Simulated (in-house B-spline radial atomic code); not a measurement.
Response and correlation along the 22-electron series, closed shell [Ar] (3d3/2)4; the second-order energy is extrapolated in partial waves. Computed with a B-spline radial code for spherical atoms: relativistic RPA and second-order many-body perturbation theory on Dirac-Hartree-Fock.

Closed in jj coupling only.

```
  ion   Z  dipole polarisability (bohr³)  quadrupole polarisability (bohr⁵)  ratio of RPA to uncoupled dipole  second order correlation energy (Eh)  C6 of two such ions (Eh bohr⁶)
Au57+  79                      0.0025102                         7.3133e-05                            1.0063                               -1.3262                       0.0001492
Hg58+  80                      0.0023713                         6.6024e-05                            1.0066                               -1.3295                      0.00013644
Tl59+  81                      0.0022413                         5.9682e-05                            1.0069                               -1.3328                      0.00012491
Pb60+  82                      0.0021197                         5.4015e-05                            1.0071                                -1.336                      0.00011448
Bi61+  83                      0.0020057                         4.8944e-05                            1.0074                               -1.3393                      0.00010503
Po62+  84                      0.0018988                         4.4402e-05                            1.0076                               -1.3426                      9.6464e-05
At63+  85                      0.0017986                         4.0326e-05                            1.0077                               -1.3459                      8.8683e-05
Rn64+  86                      0.0017044                         3.6665e-05                            1.0079                               -1.3493                      8.1609e-05
Fr65+  87                       0.001616                         3.3371e-05                             1.008                               -1.3526                      7.5171e-05
Ra66+  88                      0.0015328                         3.0405e-05                            1.0081                                -1.356                      6.9305e-05
Ac67+  89                      0.0014546                         2.7731e-05                            1.0082                               -1.3595                      6.3954e-05
Th68+  90                      0.0013809                         2.5317e-05                            1.0083                               -1.3631                      5.9069e-05
Pa69+  91                      0.0013115                         2.3135e-05                            1.0083                               -1.3666                      5.4603e-05
 U70+  92                      0.0012461                         2.1162e-05                            1.0083                               -1.3703                      5.0518e-05
Np71+  93                      0.0011845                         1.9374e-05                            1.0083                               -1.3739                      4.6777e-05
Pu72+  94                      0.0011263                         1.7754e-05                            1.0083                               -1.3778                      4.3348e-05
Am73+  95                      0.0010714                         1.6283e-05                            1.0083                               -1.3817                      4.0202e-05
```

(1) How fast does the dipole polarisability fall along the series?

Results:

(1) From 0.00251 to 0.001071 bohr³; a fit of its logarithm against log Z from Z = 79 to 95 has slope -4.62.

Timing: 17 timed runs behind this took 1.7 to 6.9 s of wall time each (median 2.4 s), on one thread (processor not recorded).
